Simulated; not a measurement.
Reactions of `C[CH2][GeH2][NH2]`.

Isolated molecules relaxed with PBE0-D4/def2-TZVP; ΔE leaves out vibrations. CCSD(T)/CBS adds triple-zeta CCSD(T) − MP2 to the extrapolated MP2 energy (def2 sets, frozen cores). This one scheme is used for every species. For Ge outer-core shells are correlated without core-valence functions, which leaves a few kJ/mol of doubt a bond. Scalar relativity is left out up to krypton. One conformer a species, not always the lowest.

| reaction | CCSD(T)/CBS(def2) (eV) |
| --- | --- |
| `C[CH2][GeH2][NH2]` + H–F → `[NH2][GeH2][F]` + ethane | -0.94 |
| `C[CH2][GeH2][NH2]` → ethane + `[NH2][GeH]` | 0.67 |
| `C[CH2][GeH2][NH2]` + HCl → `[NH2][GeH2][CH2]Cl` + CH₄ | ? |
| `C[CH2][GeH2][NH2]` + `[F][Al]([F])[SiH3]` → `C[CH2][GeH2][SiH3]` + `[NH2][Al]([F])[F]` | -1.02 |
| `C[CH2][GeH2][NH2]` + `OCO` → `[NH2][GeH2][OH]` + `CCCO` | -0.67 |
| `C[CH2][GeH2][NH2]` → H₂ + `C[CH2][Ge][NH2]` | 1.02 |
| `C[CH2][GeH2][NH2]` + `BNC` → `BN(C)CC` + `[NH2][GeH3]` | ? |
| `C[CH2][GeH2][NH2]` + `N[SiH2][S][GeH2][NH2]` → `[NH2][GeH2][S][GeH2][NH2]` + `CC[SiH2]N` | ? |
| `C[CH2][GeH2][NH2]` + `CCOBF` → `[NH2][GeH2][O]BF` + `CCCC` | -1.09 |
| `C[CH2][GeH2][NH2]` → `[GeH2]` + `CCN` | 2.36 |

**Question.** Fill in the missing values. (Estimate.)

**Answer.** Computed: `C[CH2][GeH2][NH2]` + HCl → `[NH2][GeH2][CH2]Cl` + CH₄: +0.15 eV; `C[CH2][GeH2][NH2]` + `BNC` → `BN(C)CC` + `[NH2][GeH3]`: +0.49 eV; `C[CH2][GeH2][NH2]` + `N[SiH2][S][GeH2][NH2]` → `[NH2][GeH2][S][GeH2][NH2]` + `CC[SiH2]N`: +0.01 eV.

Largest T1 diagnostic: 0.015, for `[NH2][GeH]`.

Wall times of runs on species here (2 to 15 atoms): PBE0-D4/def2-TZVP relaxation (27 runs), 0.15 to 60 s each on 2 to 4 threads, plus one NVIDIA H100 GPU for 3 of the runs; PBE0-D4/def2-TZVP vibrational analysis (22 runs), 0.15 s to 17 min each on 2 to 4 threads. They ran on various AMD EPYC, Arm Neoverse and Intel Xeon processors (where recorded). Some hosts and some GPUs were shared, and the program was a development build.
